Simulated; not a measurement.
Species: Hs IV. Configuration: [Rn] 5f14 6d4 7s1. Method: Dirac Kohn-Sham, PBE, spin-unpolarised, spherical densities, finite nucleus; open shells are shared between the two j in proportion to 2j + 1; Fermi nuclear charge, rms radius 5.97 fm (estimated from 0.836 A^(1/3) + 0.57 fm); computed with a radial shooting solver on a logarithmic mesh with Libxc functionals.

X-ray form factor f0, the Fourier transform of the density (f0(0) = 105):

sin(theta)/lambda (1/angstrom),f0 (electrons)
0.05,104.001
0.1,101.221
0.15,97.189
0.2,92.500
0.25,87.617
0.3,82.822
0.4,73.976
0.5,66.337
0.6,59.879
0.8,49.918
1,42.792
1.25,36.310
1.5,31.312
2,23.478

The calculation behind this took 0.27 s on one thread (processor not recorded).
